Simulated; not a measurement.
Results of a calculation; reference values are marked as such.
Question: The mean radii <r> (bohr) of the occupied orbitals of an atom or ion are listed with their occupations. Level of theory: non-relativistic Kohn-Sham, BLYP, spin-polarised, spherical densities, point nucleus (a radial shooting solver on a logarithmic mesh with Libxc functionals).

orbital  occ.      <r>
1s down     1  0.01575
1s up       1  0.01575
2s up       1  0.06580
2s down     1  0.06580
2p up       3  0.05545
2p down     3  0.05545
3s up       1   0.1633
3s down     1   0.1633
3p up       3   0.1547
3p down     3   0.1547
3d up       5   0.1338
3d down     5   0.1338
4s up       1   0.3458
4s down     1   0.3458
4p up       3   0.3445
4p down     3   0.3444
4d up       5   0.3390
4d down     5   0.3389
4f up       7   0.3226
4f down     7   0.3224
5s up       1   0.7057
5s down     1   0.7040
5p up       3   0.7329
5p down     3   0.7310
5d up       5   0.8058
5d down     5   0.8041
6s up       1    1.572
6s down     1    1.598
6p up       3    1.767
6p down     3    1.808
5f up       7    1.111
6d up       1    2.764
7s up       1    4.438
7s down     1    4.635

Name the element and its charge.

Answer: Z = 96, curium, charge 0: Cm in [Kr] 4d10 4f14 5s(up 1, down 1) 5p6 5d10 5f7 6s2 6p6 6d1 7s2. The 1s radius gives Z: for a bare nucleus <r> = 1.5/Z, 0.01562 bohr for Z = 96, and screening makes it slightly larger (0.01575 here). The occupations add up to 96, and the charge is Z minus that.

Timing: the calculation behind this took 0.39 s of wall time on one thread (processor not recorded).
